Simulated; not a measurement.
Values are calculated unless marked as measured or tabulated.
At+, 84 electrons, occupied as [Hg] 6p4.

Code: a radial shooting solver on a logarithmic mesh with Libxc functionals. Model: scalar-relativistic Kohn-Sham, LDA (Slater exchange, Perdew-Wang correlation), spin-polarised, spherical densities, point nucleus; open shells are filled with parallel spins first (spin-orbit coupling, left out, can overturn this in heavy ions).

Energy parts (eV):
total: -621932.14
kinetic: 710831.22
electron-nucleus: -1558374.40
Hartree: 236467.50
exchange-correlation: -10856.45

Orbitals (lengths in bohr, moments of r in powers of bohr; <r^-3> diverges for s and p1/2):
orbital  occ.  eigenvalue (eV)  <r^-3>
1s up       1        -95880.02       -
1s down     1        -95879.98       -
2s up       1        -17390.65       -
2s down     1        -17390.63       -
2p up       3        -14792.96   34170
2p down     3        -14792.93   34170
3s up       1        -4249.573       -
3s down     1        -4249.546       -
3p up       3        -3512.958    8035
3p down     3        -3512.929    8035
3d up       5        -2796.172   952.2
3d down     5        -2796.146   952.2
4s up       1        -1006.973       -
4s down     1        -1006.931       -
4p up       3        -765.7681    2020
4p down     3        -765.7228    2020
4d up       5        -497.5383   213.8
4d down     5        -497.4885   213.8
4f up       7        -203.8721   45.02
4f down     7        -203.8181   45.02
5s up       1        -195.7639       -
5s down     1        -195.6499       -
5p up       3        -125.9391   413.1
5p down     3        -125.8081   413.4
5d up       5         -48.7973   31.03
5d down     5         -48.5227   31.25
6s up       1         -28.6140       -
6s down     1         -27.6051       -
6p up       3         -15.1663   46.29
6p down     1         -14.0639   46.03

The highest occupied level is 6p down at -14.064 eV. Spin moment in Bohr magnetons: 2. The density falls to 0.001 e/bohr^3 at r = 4.31 bohr. Summed over all electrons, <r^2> = 63.73 bohr^2, which gives a Langevin (diamagnetic) susceptibility term of -50.5 x 10^-6 cm^3/mol.

Timing: the calculation behind this took 0.33 s of wall time on one thread (processor not recorded).
